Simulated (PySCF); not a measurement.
Heteroatom series: fused [3,2-b] biheterole. All species are isolated molecules in the gas phase. Strings in code marks are SMILES.

The four lowest singlet excitations (Tamm–Dancoff). These are PBE-D3(BJ)/def2-TZVP // PBE-D3(BJ)/def2-SVP in PySCF 2.14.0 values and carry that method's errors. Excitations are Tamm–Dancoff values on a coarser integration grid. The basis has no diffuse functions, so Rydberg states are missing or too high.

| state | energy (eV) | wavelength (nm) | oscillator strength |
|---|---|---|---|
| S1 | 4.16 | 298 | 0.000 |
| S2 | 4.21 | 294 | 0.175 |
| S3 | 4.46 | 278 | 0.000 |
| S4 | 4.54 | 273 | 0.000 |

**Question.** Identify which member gives these states.
A. `c1cc2[se]ccc2[se]1`
B. `[CH3][Ge]1([CH3])[CH]=C[C]2=[C]1C=[CH][Ge]2([CH3])[CH3]`
C. `Cn1ccc2c1ccn2C`
D. `[CH]1=C[C]2=[C](C=[CH][GeH2]2)[GeH2]1`

**Answer.** A, `c1cc2[se]ccc2[se]1`
